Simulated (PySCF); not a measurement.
**Electron correlation in Rn(2+) (radon, charge +2)**

[Xe] 4f14 5d10 6s2 6p3 7s1, high-spin 5S determinant (an excited configuration). Calculation: PySCF 2.14, in aug-cc-pVTZ-PP with ECP60MDF; a scalar-relativistic core potential. Frozen: 5s2 5p6 5d10; 6 electrons correlated.

```
  level  correlation energy (mhartree)
   CCSD                         -80.22
    (T)                          -2.22
CCSD(T)                         -82.44
```

Diagnostics: T1 = 0.0073, D1 = 0.0242, largest double amplitude 0.033.

Is a single reference adequate?

Yes, within this model without spin-orbit coupling: T1 lies below 0.03 and no double amplitude reaches 0.07.

Spin-orbit coupling is strong in this species, so the high-spin LS determinant is a model state.

The PySCF run behind this took 1.6 s of wall time on one thread of Arm Neoverse V1. The host was shared with other jobs. Work shared with other runs, such as the integrals, isn't counted.
